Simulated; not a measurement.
Reaction (redistribution): `[Cl][GeH2][GeH3]` + `BB[SiH2]O` → `O[SiH2][BH][GeH3]` + `[BH2][GeH2][Cl]`

Program: an electronic-structure code. Geometries: PBE0-D4/def2-TZVP. ΔE: electronic, gas phase. CCSD(T)/CBS adds triple-zeta CCSD(T) − MP2 to the extrapolated MP2 energy (def2 sets, frozen cores). DFT in def2-TZVPP. HSE06 is defined as in plane-wave codes. For Ge outer-core shells are correlated without core-valence functions, which leaves a few kJ/mol of doubt a bond. Scalar relativity is left out up to krypton. Each species was taken in one conformer, which may not be the lowest. Close contacts that the SMILES don't draw, and that count in the energies: H···B 1.34 Å in `BB[SiH2]O`.

(1) Is it downhill or uphill in electronic energy at CCSD(T)/CBS, and by how much? (Best estimate.)

(2) What do these levels give: PBE-D4, B97M-V, ωB97X-V, HSE06, MP2/def2-QZVPP, CCSD/CBS(def2)? (An estimate is asked.)

Largest T1 diagnostic among the species: 0.013.

Results:

(1) The program gave: Uphill: ΔE = +69.5 kJ/mol.

(2) Computed: PBE-D4 99.6, B97M-V 79.8, ωB97X-V 61.2, HSE06 86.4, MP2/def2-QZVPP 85.8, CCSD/CBS(def2) 56.0 kJ/mol.

At CCSD(T), def2-SVP lies −14.1 kJ/mol from the extrapolated value and def2-TZVPP −5.4 kJ/mol. From BLYP to BHLYP (50 % exact exchange), in def2-TZVPP and without D4, ΔE moves by −23.8 kJ/mol.

Wall-clock times of runs on species here (7 to 11 atoms): PBE-D4/def2-TZVPP single point (4 runs), 2 to 2.8 s each; PBE0-D4/def2-TZVP vibrational analysis (4 runs), 81 s to 2.2 min each. They ran on 2 to 4 threads of various AMD EPYC and Arm Neoverse processors. The hosts were shared, so the times are rough. The program was a development build.
